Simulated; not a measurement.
Reactions of `O=C[SiH2][CH2][InH2]`.

Gas-phase electronic energies from the program, PBE0-D4/def2-TZVP geometries. CCSD(T)/CBS adds triple-zeta CCSD(T) − MP2 to the extrapolated MP2 energy (def2 sets, frozen cores). This one scheme is used for every species. Elements past krypton have def2 core potentials. For Ga, Ge, In outer-core shells are correlated without core-valence functions, which leaves a few kJ/mol of doubt a bond. Scalar relativity is left out up to krypton. One conformer a species, not always the lowest.

```csv
reaction,CCSD(T)/CBS(def2) (kcal/mol)
`O=C[SiH2][CH2][InH2]` + `[AlH2][SiH3]` → `O=C[SiH2][SiH2][AlH2]` + `[CH3][InH2]`,?
`O=C[SiH2][CH2][InH2]` + `[OH][GeH3]` → `O=C[O][GeH3]` + `[SiH3][CH2][InH2]`,?
`O=C[SiH2][CH2][InH2]` + `OBF` → `FB[O][InH2]` + `C[SiH2]C=O`,-17.1
`O=C[SiH2][CH2][InH2]` + `[NH2][GaH][OH]` → `[OH][GaH][NH][InH2]` + `C[SiH2]C=O`,-10.7
`O=C[SiH2][CH2][InH2]` + `CNC` → `C[N](C)[InH2]` + `C[SiH2]C=O`,?
`O=C[SiH2][CH2][InH2]` + `CCNC` → `CC[N](C)[InH2]` + `C[SiH2]C=O`,-7.6
`O=C[SiH2][CH2][InH2]` + `F[SiH3]` → `O=C[SiH2][SiH2]F` + `[CH3][InH2]`,6.2
`O=C[SiH2][CH2][InH2]` + NH₃ → `NC=O` + `[SiH3][CH2][InH2]`,-11.9
`O=C[SiH2][CH2][InH2]` + `N=C=O` → `O=C=[N][InH2]` + `C[SiH2]C=O`,-21.1
```

Fill in the missing values. (An estimate is asked.)

The program gave: `O=C[SiH2][CH2][InH2]` + `[AlH2][SiH3]` → `O=C[SiH2][SiH2][AlH2]` + `[CH3][InH2]`: +1.2 kcal/mol; `O=C[SiH2][CH2][InH2]` + `[OH][GeH3]` → `O=C[O][GeH3]` + `[SiH3][CH2][InH2]`: -15.0 kcal/mol; `O=C[SiH2][CH2][InH2]` + `CNC` → `C[N](C)[InH2]` + `C[SiH2]C=O`: -7.5 kcal/mol.

Largest T1 diagnostic: 0.018, for `N=C=O`.

Wall-clock times of runs on species here (4 to 15 atoms): PBE0-D4/def2-TZVP relaxation (22 runs), 1.9 s to 2.9 min each on 2 to 8 threads, plus one NVIDIA H100 GPU for one of the runs; PBE0-D4/def2-TZVP vibrational analysis (19 runs), 7 s to 3.3 min each on 2 to 8 threads. They ran on various AMD EPYC, Arm Neoverse and Intel Xeon processors (where recorded). Some hosts and some GPUs were shared, and the program was a development build.
